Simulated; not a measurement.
All-electron atom: the indium ion In+ in [Kr] 4d(3/2: 4, 5/2: 5) 5s2 5p(1/2: 1, 3/2: 0) (not the ground configuration). Method: Dirac Kohn-Sham, relativistic LDA (MacDonald-Vosko exchange, VWN5 correlation), spin-unpolarised, spherical densities, finite nucleus; Fermi nuclear charge, rms radius 4.6156 fm; computed with a radial shooting solver on a logarithmic mesh with Libxc functionals.

X-ray form factor f0, the Fourier transform of the density (f0(0) = 48):

sin(theta)/lambda (1/angstrom),f0 (electrons)
0.05,47.187
0.1,45.062
0.15,42.270
0.2,39.331
0.25,36.498
0.3,33.856
0.4,29.224
0.5,25.499
0.6,22.630
0.8,18.730
1,15.999
1.25,13.055
1.5,10.496
2,7.112

Cost: the run behind this took 0.28 s on one thread (processor not recorded).
